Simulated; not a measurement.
Relaxation of CH₆BO₂ (10 atoms, charge 0, multiplicity 2), to a largest force component of 0.03 eV/Å in at most 50 steps.

The calculation used UHF/6-31G* in the program.

```xyz
10
Properties=species:S:1:pos:R:3:forces:R:3
B 0.007 -0.269 -0.182 0.04 0.03 -0.10
H 0.148 -0.466 0.988 0.01 -0.10 -0.11
O 1.097 -0.295 -0.978 -0.02 0.00 -0.04
H 1.905 -0.473 -0.519 -0.03 0.01 0.02
C -1.418 0.012 -0.797 0.05 0.02 0.01
H -2.065 -0.852 -0.656 -0.02 0.00 0.00
H -1.899 0.841 -0.280 -0.02 0.00 0.00
H -1.382 0.242 -1.856 0.00 -0.01 -0.02
O 0.066 0.014 3.152 -0.01 0.04 0.24
H -0.735 -0.507 3.085 0.01 0.01 0.00
```

Q: Where does it end, and by what steps?

A: It converged. The force dipped under the threshold on the way, but the program's further checks kept it going. After 19 steps the energy has fallen by 0.082 eV; O9 moved furthest, 0.88 Å.

```json
{"step": "0", "energy less start (eV)": "0.0000", "largest force component (eV/Å)": "0.239", "accepted": "yes"}
{"step": "1", "energy less start (eV)": "-0.0323", "largest force component (eV/Å)": "0.759", "accepted": "yes"}
{"step": "2", "energy less start (eV)": "-0.0520", "largest force component (eV/Å)": "0.655", "accepted": "yes"}
{"step": "3", "energy less start (eV)": "-0.0593", "largest force component (eV/Å)": "0.474", "accepted": "yes"}
{"step": "4", "energy less start (eV)": "-0.0692", "largest force component (eV/Å)": "0.173", "accepted": "yes"}
{"step": "5", "energy less start (eV)": "-0.0719", "largest force component (eV/Å)": "0.309", "accepted": "yes"}
{"step": "6", "energy less start (eV)": "-0.0762", "largest force component (eV/Å)": "0.060", "accepted": "yes"}
{"step": "7", "energy less start (eV)": "-0.0771", "largest force component (eV/Å)": "0.130", "accepted": "yes"}
{"step": "8", "energy less start (eV)": "-0.0769", "largest force component (eV/Å)": "0.260", "accepted": "no"}
{"step": "9", "energy less start (eV)": "-0.0779", "largest force component (eV/Å)": "0.009", "accepted": "yes"}
{"step": "10", "energy less start (eV)": "-0.0784", "largest force component (eV/Å)": "0.039", "accepted": "yes"}
{"step": "11", "energy less start (eV)": "-0.0766", "largest force component (eV/Å)": "0.476", "accepted": "no"}
{"step": "12", "energy less start (eV)": "-0.0786", "largest force component (eV/Å)": "0.026", "accepted": "yes"}
{"step": "13", "energy less start (eV)": "-0.0790", "largest force component (eV/Å)": "0.172", "accepted": "yes"}
{"step": "14", "energy less start (eV)": "-0.0796", "largest force component (eV/Å)": "0.158", "accepted": "yes"}
{"step": "15", "energy less start (eV)": "-0.0803", "largest force component (eV/Å)": "0.144", "accepted": "yes"}
{"step": "16", "energy less start (eV)": "-0.0805", "largest force component (eV/Å)": "0.154", "accepted": "yes"}
{"step": "17", "energy less start (eV)": "-0.0808", "largest force component (eV/Å)": "0.234", "accepted": "yes"}
{"step": "18", "energy less start (eV)": "-0.0819", "largest force component (eV/Å)": "0.028", "accepted": "yes"}
{"step": "19", "energy less start (eV)": "-0.0823", "largest force component (eV/Å)": "0.016", "accepted": "yes"}
```

```xyz
10
Properties=species:S:1:pos:R:3
B -0.082 -0.248 -0.262
H -0.031 -0.403 0.930
O 1.065 -0.288 -0.968
H 1.838 -0.441 -0.444
C -1.457 -0.006 -0.991
H -2.117 -0.860 -0.844
H -1.974 0.852 -0.563
H -1.342 0.158 -2.057
O 0.144 -0.225 3.996
H -0.321 -0.292 3.160
```

Time of the run: 47 s on 1 thread of Arm Neoverse V2, with other jobs on the host, peak memory 0.17 GiB.
